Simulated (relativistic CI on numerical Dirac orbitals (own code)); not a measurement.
## Electric-dipole lines of Fl¹⁰⁰⁺

Method of calculation: Dirac-Coulomb-Breit CI, KLI orbitals optimised for each configuration, QED by a radiative potential, unscaled Slater integrals (own radial code, finite nucleus).

Configurations in the expansion (outside the closed core [Ne]): 3s²3p², 3s²3p3d, 3s3p³, 3s²3d², 3p⁴, 3s3p²3d, 3p²3d², 3s3p3d², 3p³3d, 3s²3d4s, 3s²3p4s, 3s²3d4p, 3s²3p4p, 3s3p3d4s, 3s²3p4d, 3p³4s, 3s²3p4f, 3s3p3d4p, 3s3p²4s, 3p³4p, 3p²3d4s, 3s3p²4p, 3s²4s², 3p²3d4p, 3s²3p5s, 3s3p²4d, 3s²4s4p, 3s3p²4f, 3s²3p5p, 3s²3p5d, 3s²4p², 3s²3p5f, 3s²3p5g, 3s3p4s², 3s3p4s4p, 3s²3p6s. Levels of other configurations are missing.

```
λ vac (nm)              Lower               Upper   A (s⁻¹)        gf  Branching (%)
   0.15409     3s²3p² ³P1 [2]  3s²3p4d ³P°2 [177]  6.31e+14  1.12e+00           88.8
   0.15419     3s3p³ ³P°2 [4]   3s3p²4d ³D3 [213]  7.08e+14  1.77e+00           93.5
   0.15442     3s²3p² ¹D2 [3]  3s²3p4d ³F°3 [176]  7.38e+14  1.85e+00           99.5
   0.15984   3s²3p3d ³F°2 [6]   3s²3p4f ³G3 [188]  1.52e+15  4.08e+00           91.2
   0.16007    3s3p²3d ³D1 [8]  3s3p²4f ³F°2 [234]  1.42e+15  2.72e+00           84.3
   0.16029    3s3p²3d ³D2 [9]  3s3p²4f ³F°3 [235]  1.57e+15  4.22e+00           93.2
   0.16152   3s²3p3d ³D°1 [7]   3s²3p4f ³F2 [189]  8.18e+14  1.60e+00           56.1
   0.17120  3s²3p3d ³P°2 [10]   3s²3p4f ³D3 [196]  1.45e+15  4.46e+00           93.1
   0.17124  3s²3p3d ³F°3 [11]   3s²3p4f ³G4 [197]  1.55e+15  6.12e+00           99.3
   0.17130   3s3p²3d ³D3 [12]  3s3p²4f ³F°4 [244]  1.56e+15  6.18e+00           99.3
   0.17174   3s3p²3d ³D2 [13]  3s3p²4f ³F°3 [245]  1.50e+15  4.64e+00           95.2
   0.32728     3s²3p² ³P0 [1]    3s²3p3d ³D°1 [7]  4.16e+14  2.01e+00          100.0
   0.32756    3s3p²3d ³D2 [9]   3s3p3d² ³D°2 [57]  3.62e+14  2.91e+00           82.6
   0.32756     3s²3p² ³P1 [2]   3s²3p3d ³P°1 [24]  3.57e+14  1.72e+00           93.8
   0.32769  3s²3p3d ³P°2 [10]     3s²3d² ³P2 [76]  2.70e+14  2.18e+00           75.0
   0.32819     3s3p³ ¹P°1 [5]    3s3p²3d ³D1 [40]  4.03e+14  1.95e+00           91.2
   0.32846  3s²3p3d ³F°3 [11]     3s²3d² ¹G4 [75]  3.00e+14  4.37e+00           98.8
   0.32848     3s²3p² ¹D2 [3]   3s²3p3d ³D°2 [25]  3.41e+14  2.76e+00           74.5
   0.32872   3s3p²3d ³D3 [12]   3s3p3d² ³F°4 [96]  3.16e+14  4.60e+00           98.8
   0.32890     3s3p³ ³P°2 [4]    3s3p²3d ³D2 [38]  2.36e+14  1.92e+00           73.6
   0.32923   3s3p²3d ³D2 [13]   3s3p3d² ³G°3 [98]  2.44e+14  2.78e+00           80.0
   0.32948  3s²3p3d ³F°3 [11]     3s²3d² ³F3 [74]  2.36e+14  2.69e+00           65.6
   0.32977   3s3p²3d ³D3 [12]   3s3p3d² ⁵D°3 [94]  2.36e+14  2.69e+00           96.9
   0.33065     3s²3p² ¹D2 [3]   3s²3p3d ³F°3 [22]  1.80e+14  2.06e+00           99.9
   0.33197   3s²3p3d ³D°1 [7]     3s²3d² ³F2 [42]  4.62e+14  3.82e+00           73.0
   0.33387     3s²3p² ¹D2 [3]     3s3p³ ³P°1 [21]  2.17e+14  1.09e+00           80.9
   0.33400   3s²3p3d ³F°2 [6]    3s3p²3d ³F3 [36]  1.19e+14  1.40e+00           57.0
   0.33406    3s3p²3d ³D2 [9]     3p³3d ³F°3 [53]  2.17e+14  2.54e+00           99.7
   0.33450  3s²3p3d ³F°3 [22]   3s3p²3d ³F3 [137]  2.82e+14  3.32e+00           56.2
   0.33747    3s²3d² ³F2 [42]  3s3p3d² ³G°3 [164]  4.90e+14  5.86e+00           69.0
```

Terms are leading LS components. Brackets give the number of a level in order of energy, since labels repeat. The list gives strong lines, with weight on those to low levels, without lines whose two gauges differ by over a factor of 2.5, among the lowest 400 of 1096 levels, so that lines to higher ones, which can be the strongest, are missing. Levels whose partners in the same complex of configurations lie outside the list can be far off, and so can their lines. Rates are taken at the computed energies, electric ones in the length gauge.

At this charge energies of transitions that change n are usually good to better than 1 %, and those within a shell (Δn = 0) to a few per cent.

LS names give the leading component of a level, which can be under half, so a name can repeat, a term be missing and a line seem to break the LS rules.

Run time: the calculation behind this took 3.8 s on one thread (processor not recorded).
